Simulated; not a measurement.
Reaction (ligand exchange at the Si–C bond): `C[SiH](N)C=N` + HBr → `C[SiH](N)Br` + `C=N`

Calculated with an electronic-structure code (gas phase, PBE0-D4/def2-TZVP geometries, no zero-point term in ΔE). CBS: MP2 limit from def2 TZ/QZ plus the TZ coupled-cluster correction, frozen cores. This one scheme is used for every species. Functionals use def2-TZVPP. B3LYP here is the variant with VWN-RPA as its local correlation; programs differ in this. For Br outer-core shells are correlated without core-valence functions, which leaves a few kJ/mol of doubt a bond. Scalar relativity is left out up to krypton. One conformer a species, not always the lowest.

Q: Is it downhill or uphill in electronic energy at CCSD(T)/CBS, and by how much? (An estimate is asked.)

A: the program gave: Downhill: ΔE = -119.0 kJ/mol.

Q: What do these levels give: B3LYP-D4, r2SCAN0-D4, ωB97X-V, ωB97M-V, B2PLYP, BLYP, PBE0, CAM-B3LYP, HF/def2-SVP, HF/CBS(def2), MP2/CBS(def2), CCSD/CBS(def2)? (Estimate.)

A: The calculation gave: B3LYP-D4 -115.2, r2SCAN0-D4 -121.1, ωB97X-V -116.6, ωB97M-V -117.3, B2PLYP -118.7, BLYP -114.1, PBE0 -118.2, CAM-B3LYP -115.3, HF/def2-SVP -125.3, HF/CBS(def2) -131.2, MP2/CBS(def2) -125.6, CCSD/CBS(def2) -121.2 kJ/mol.

Q: What do rigid-rotor, harmonic-oscillator terms from PBE0-D4/def2-TZVP frequencies (298.15 K, 1 bar) make of the CCSD(T)/CBS value? (Estimate.)

A: Computed: ΔZPE = +10.9 kJ/mol, ΔH = -110.1 kJ/mol, ΔS = 10 J/(mol·K), ΔG = -113.0 kJ/mol.

Largest T1 diagnostic among the species: 0.012.

From BLYP to BHLYP (50 % exact exchange), in def2-TZVPP and without D4, ΔE moves by −8.2 kJ/mol. Leaving LDA and LC-ωPBE aside and taking each functional with its dispersion term where it has one, the values, not all of them listed here, spread over 12.4 kJ/mol, from BHLYP-D4 to revPBE-D4. LDA lies +8.3 kJ/mol from PBE without D4.

Wall times of runs on species here (2 to 13 atoms): revPBE-D4/def2-TZVPP single point (4 runs), 0.59 to 2 s each; PBE0-D4/def2-TZVPP single point (4 runs), 0.5 to 2.8 s each; B3LYP-D4/def2-TZVPP single point (4 runs), 0.55 to 4.7 s each; wB97X-V/def2-TZVPP single point (4 runs), 1.1 to 7.5 s each; wB97M-V/def2-TZVPP single point (4 runs), 1.5 to 12 s each; PBE0-D4/def2-TZVP vibrational analysis (4 runs), 3.5 s to 2.8 min each. They ran on 2 to 4 threads of AMD EPYC 7R13 or Arm Neoverse V2 (where recorded). Some hosts were shared, and the program was a development build.
